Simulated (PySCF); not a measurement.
Ranking problems on computed properties.

Each SMILES stands for a single optimised conformer of the isolated species, non-relativistic unless stated; the electronic structure was computed with PySCF and density fitting.

The conformers computed, where there is a choice (atom-mapped SMILES and torsion angles):
- `[CH3:1][CH2:2][C@@H:3]([CH3:4])[C@@H:5]([CH3:6])[F:7]`: C1–C2–C3–C4 -67°, C2–C3–C5–C6 55°
- `[CH2:1]=[C:2]1[CH:3]=[C:4]([CH:5]=[O:6])[C:7]1=[CH2:8]`: C3–C4–C5–O6 0°
- `[CH:1]#[C:2][C@@H:3]([C:4]([CH3:5])=[O:6])[C:7]([F:8])([F:9])[F:10]`: C2–C3–C4–C5 67°, C2–C3–C7–F8 -170°
- `[CH3:1][O:2][C@@H:3]([F:4])[C:5]([F:6])([F:7])[F:8]`: C1–O2–C3–F4 69°, O2–C3–C5–F6 62°
- `[CH3:1][CH2:2][CH2:3][CH2:4][CH2:5][CH2:6][F:7]`: C1–C2–C3–C4 180°, C2–C3–C4–C5 180°, C3–C4–C5–C6 180°, C4–C5–C6–F7 64°
- `[CH:1]#[C:2][CH2:3][C:4]1=[CH:5][C:6](=[CH2:7])[C:8]1=[CH2:9]`: C2–C3–C4–C5 0°
- `[CH:1]#[C:2][C:3](=[O:4])[C:5](=[CH2:6])[CH:7]=[CH2:8]`: C2–C3–C5–C6 -141°, C3–C5–C7–C8 23°
- `[CH3:1][C:2](=[O:3])[C:4]#[C:5][CH2:6][C:7]([F:8])([F:9])[F:10]`: C5–C6–C7–F8 -60°
- `[CH:1]#[C:2][P@@:3](=[O:4])([OH:5])[C:6]([F:7])=[C:8]([F:9])[F:10]`: C2–P3–C6–F7 19°, H–O5–P3–C2 -135°
- `[CH2:1]=[CH:2][CH2:3][C:4](=[C:5]=[O:6])[C:7]([F:8])([F:9])[F:10]`: C1–C2–C3–C4 111°, C2–C3–C4–C5 109°, C3–C4–C7–F8 -160°

Problem. Rank by smallest rotational constant, lowest first (GFN2-xTB).
A. `CO[C@@H](F)C(F)(F)F`
B. `C#C[C@@H](C(C)=O)C(F)(F)F`
C. `CCCCCCF`
D. `C#C/C(C)=C\C#CC=C`
E. `CC[C@@H](C)[C@@H](C)F`
F. `C=C1C=C(C=O)C1=C`

Solution. D (0.614 GHz), C (0.786 GHz), B (0.956 GHz), F (1.097 GHz), A (1.302 GHz), E (1.454 GHz).

Problem. Rank by dipole moment, lowest first (PBE0/def2-SVPD at GFN2-xTB geometries).
A. `C#CCC1=CC(=C)C1=C`
B. `C(CCCF)CC`
C. `F[SiH2]C#CC[SiH3]`
D. `CC[C@@H](C)[C@@H](C)F`

Solution. A (0.63 D), B (1.77 D), D (1.93 D), C (2.83 D).

Problem. Rank by HOMO–LUMO gap, lowest first (PBE0/def2-SVPD at GFN2-xTB geometries).
A. `F[SiH2]C#CC[SiH3]`
B. `C#C/C(C)=C\C#CC=C`
C. `C#CCC1=CC(=C)C1=C`
D. `C=CC(C(C#C)=O)=C`
E. `C#CC1=CCCC1=O`

Solution. B (4.42 eV), D (4.94 eV), E (5.51 eV), C (5.77 eV), A (7.13 eV).

Problem. Give the two extremes of that set in kcal/mol.

Solution. `C#C/C(C)=C\C#CC=C`: 102 kcal/mol; `F[SiH2]C#CC[SiH3]`: 164 kcal/mol.

Problem. Rank by static isotropic polarisability, highest first (PBE0/def2-SVPD at GFN2-xTB geometries).
A. `C#CC1=CCCC1=O`
B. `C#C/C(C)=C\C#CC=C`
C. `C1(C(C(CC#C)=C1)=C)=C`
D. `CC(=O)C#CCC(F)(F)F`
E. `CCCCCCF`
F. `C#CC(=O)C(=C)C=C`
G. `CC[C@@H](C)[C@@H](C)F`

Solution. B (127.4 au), C (107.7 au), F (86.2 au), A (83.4 au), D (77.8 au), E (76.0 au), G (74.0 au).

Problem. Give the two extremes of that set as polarisability volumes in Å³.

Solution. `CC[C@@H](C)[C@@H](C)F`: 10.97 Å³; `C#C/C(C)=C\C#CC=C`: 18.88 Å³.

Problem. Rank by lowest singlet excitation, highest first (TDDFT PBE0/def2-SVPD at GFN2-xTB geometries).
A. `C#C[C@@H](C(C)=O)C(F)(F)F`
B. `CC[C@@H](C)[C@@H](C)F`
C. `C#CCC1=CC(=C)C1=C`
D. `C#CC(=O)C(=C)C=C`
E. `C#C/C(C)=C\C#CC=C`
F. `C#C[P@@](=O)(O)C(F)=C(F)F`

Solution. B (8.34 eV), F (5.62 eV), C (4.86 eV), A (4.41 eV), E (4.07 eV), D (3.60 eV).

Problem. Rank by electronic spatial extent ⟨r²⟩ about the centre of nuclear charge, highest first (PBE0/def2-SVPD at GFN2-xTB geometries).
A. `C#C/C(C)=C\C#CC=C`
B. `C#C[C@@H](C(C)=O)C(F)(F)F`
C. `C=CCC(=C=O)C(F)(F)F`
D. `CC(=O)C#CCC(F)(F)F`
E. `CCCCCCF`
F. `C#C[P@@](=O)(O)C(F)=C(F)F`
G. `C#CCC1=CC(=C)C1=C`

Solution. D (2021 bohr²), A (1795 bohr²), F (1559 bohr²), E (1458 bohr²), G (1406 bohr²), C (1391 bohr²), B (1285 bohr²).

Problem. By how much do the two ends of that ranking differ?

Solution. By 736 bohr², between `CC(=O)C#CCC(F)(F)F` and `C#C[C@@H](C(C)=O)C(F)(F)F`.

Time and hardware: 13 timed runs behind this (inputs of 12 to 20 atoms) took 28 s to 3.8 min of wall time each (median 59 s), on one thread of various Arm Neoverse and Intel Xeon processors (where recorded). Some hosts were shared with other jobs, which can slow a run.
